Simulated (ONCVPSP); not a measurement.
**Plane-wave convergence, ONCV potential for S**

* Element: sulfur (S)
* Generator: ONCVPSP 4.0.1
* Type: optimised norm-conserving Vanderbilt (ONCV)
* Functional: PBE
* Relativity: scalar-relativistic
* Frozen core: [Ne]
* Valence charge: 6
* Reference configuration: 3s2 3p4
* Partial waves: 3s: rc 1.55 bohr, ncon 4, nbas 7, qcut 4.8 1/bohr, 2 projectors, debl 2.5 Ha; 3p: rc 1.25 bohr, ncon 3, nbas 7, qcut 6.1 1/bohr, 2 projectors, debl 2.1 Ha
* Local potential: polynomial inside 0.95 bohr (lpopt 4, dvloc0 1 Ha)
* Core correction: polynomial model core, fcfact 0.4

Task: For each optimised wave give the share of its norm inside rc, the residual kinetic energy above qcut (Ha) and the cutoffs (Ha) for errors of 10, 1, 0.1 and 0.01 mHa per electron.

Result:

```json
{"wave": "3s", "norm inside rc": "0.466", "residual KE": "1.5e-03", "10 mHa": "8.3", "1 mHa": "12.4", "0.1 mHa": "42.6", "0.01 mHa": "52.1"}
{"wave": "s projector 2", "norm inside rc": "0.089", "residual KE": "2.7e-03", "10 mHa": "9.3", "1 mHa": "13.7", "0.1 mHa": "29.8", "0.01 mHa": "50.4"}
{"wave": "3p", "norm inside rc": "0.163", "residual KE": "4.6e-05", "10 mHa": "4.0", "1 mHa": "6.1", "0.1 mHa": "15.0", "0.01 mHa": "104.0"}
{"wave": "p projector 2", "norm inside rc": "0.166", "residual KE": "5.7e-03", "10 mHa": "7.3", "1 mHa": "115.8", "0.1 mHa": "182.3", "0.01 mHa": "not reached"}
```

The occupied waves need 12 Ha and 43 Ha for 1 and 0.1 mHa. The cutoffs count occupied waves only; projector 2 of the p channel, the hardest unoccupied one, needs 116 Ha at the loose tolerance.

The ONCVPSP run behind this took 2.7 s (wall time) on one thread (processor not recorded).
